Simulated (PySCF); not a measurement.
PySCF was given this input:
```python
from pyscf import gto, scf, solvent

mol = gto.M(
    atom='''
I    -0.000000   -0.000000   -0.030036
H     0.000000    0.000000    1.591929
''',
    basis='def2-tzvp',
    ecp={'I': 'def2-tzvp'},
    charge=1,
    spin=1,
    verbose=4,
)

mf = scf.UHF(mol)
mf = mf.PCM()
mf.with_solvent.method = 'IEF-PCM'
mf.with_solvent.eps = 8.93
mf.kernel()
mf.analyze()
```

What does this run give for the total energy, HOMO energy, number of basis functions, <S^2>?


```json
{
 "total_energy": "-296.9910 Eh",
 "HOMO energy": "-13.01 eV",
 "number_of_basis_functions": "56",
 "<S^2>": "0.761"
}
```

These values belong to the state on which the SCF converged, which isn't shown to be the lowest.
